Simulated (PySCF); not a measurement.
C₈H₆O.
Atom-mapped SMILES: `[CH:1]#[C:2][C:3]1=[CH:4][O:5][C:6](=[CH2:7])[CH:8]=[CH:9]1` (hydrogens: H10 on C1; H11 on C4; H12, H13 on C7; H14 on C8; H15 on C9)

The geometry is computed with GFN2-xTB (gas phase).

List the bond lengths, angles and torsions at this level.

| bond | length (bohr) |
| --- | --- |
| C1≡C2 | 2.269 |
| C2–C3 | 2.667 |
| C3=C4 | 2.555 |
| C4–O5 | 2.524 |
| O5–C6 | 2.622 |
| C6=C7 | 2.526 |
| C6–C8 | 2.737 |
| C8=C9 | 2.534 |
| C3–C9 | 2.739 |
| C1–H10 | 1.982 |
| C4–H11 | 2.044 |
| C7–H12 | 2.028 |
| C7–H13 | 2.026 |
| C8–H14 | 2.037 |
| C9–H15 | 2.039 |

A selection of angles:
| angle | degrees |
| --- | --- |
| C1–C2–C3 | 177.5 |
| C2–C3–C4 | 121.9 |
| C2–C3–C9 | 120.4 |
| C4–C3–C9 | 117.7 |
| C3–C4–O5 | 124.7 |
| C4–O5–C6 | 119.7 |
| O5–C6–C7 | 118.0 |
| O5–C6–C8 | 117.6 |
| C7–C6–C8 | 124.4 |
| C6–C8–C9 | 121.4 |
| C3–C9–C8 | 118.9 |

Torsions: C2–C3–C4–O5 180° (antiperiplanar); C3–C4–O5–C6 0° (synperiplanar); C4–O5–C6–C7 180° (antiperiplanar); O5–C6–C8–C9 0° (synperiplanar); C6–C8–C9–C3 0° (synperiplanar); C2–C3–C9–C8 180° (antiperiplanar).

Of the pairs four or more bonds apart, H13···H14 is among the closest relative to their van der Waals radii: 2.50 Å, 104 % of the sum of Bondi's values. The 9 heavy atoms lie in one plane (0.001 Å rms). The 6-membered ring C3–C4–O5–C6–C8–C9 has internal angles of 117.6° to 124.7°; it is planar, 0.00 Å rms from its mean plane, widest ring torsion 0°. The 7 C–C bonds span 1.201 Å (C1≡C2, drawn triple) to 1.449 Å (C3–C9, drawn single), a spread of 0.248 Å. The 2 C–O bonds span 1.336 Å (C4–O5, drawn single) to 1.388 Å (O5–C6, drawn single), a spread of 0.052 Å.

Point group: Cs (tolerance 0.08 Å). No GFN2-xTB frequencies stand behind this structure, so it isn't proved a minimum.

The B3LYP/pcJ-1 indirect spin-spin coupling run behind this (15 atoms in its input) took 94 s on one thread (processor not recorded).
